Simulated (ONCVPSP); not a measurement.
# BLYP ONCV dataset for Po (Z = 84), scalar-relativistic all-electron reference.

* Element: Po
* Generator: ONCVPSP 4.0.1
* Type: optimised norm-conserving Vanderbilt (ONCV)
* Functional: BLYP
* Relativity: scalar-relativistic
* Frozen core: [Kr] 4d10 4f14
* Valence charge: 24
* Reference configuration: 5s2 5p6 5d10 6s2 6p3 (charge +1)
* Partial waves: 5s+6s: rc 1.20 bohr, ncon 4, nbas 8, qcut 8.8 1/bohr, 3 projectors, debl 1.9 Ha; 5p+6p: rc 1.60 bohr, ncon 3, nbas 6, qcut 8.4 1/bohr, 2 projectors; 5d: rc 1.80 bohr, ncon 4, nbas 9, qcut 9 1/bohr, 2 projectors, debl 0.4 Ha; f scattering state at 0.32 Ha: rc 1.80 bohr, ncon 4, nbas 8, qcut 5.7 1/bohr, 3 projectors, debl 1.9 Ha
* Local potential: polynomial inside 1.10 bohr (lpopt 4, dvloc0 0 Ha)
* Core correction: Teter function, fcfact 3.25, rcfact 1.05

In the d channel the program set the typed energies aside and used -1.526, 0.250 Ha.

Poles of the logarithmic derivatives, all-electron (AE) and pseudo (PS). Narrow ghost or core levels that the grid stepped over were put in at their known energies. s: poles at -5.4 (AE) and -5.4 (PS) Ha. p: poles at -3.9 (AE) and -3.9 (PS) Ha. d: poles at -1.1 (AE) and -1.1 (PS) Ha. f: poles at -6.7, 2.2 (AE) and 2.2 (PS) Ha. Test radii: s 1.22, p 1.62, d 1.83, f 1.83 bohr.

- Cutoffs needed: 35 Ha and 80 Ha (the cutoffs (Ha) at which the residual kinetic energy of the hardest occupied pseudo-wave falls to 1 and 0.1 mHa per electron)
- Ghost test: ghosts flagged at negative energy: s at -562.9 eV; GHOST(+) flags only above 600 eV; a true bound ghost makes a file unfit for plane-wave use
- Largest excitation error: -22 meV (all-electron minus pseudo) for 5s2 5p6 5d10 6s2 6p1, out of 4 test configurations
- rms error of d²Exc/dni dnj: 4.64 mHa without and 2.82 mHa with the model core

Timing: the ONCVPSP run behind this needed 7.3 s of wall time on one thread (processor not recorded).
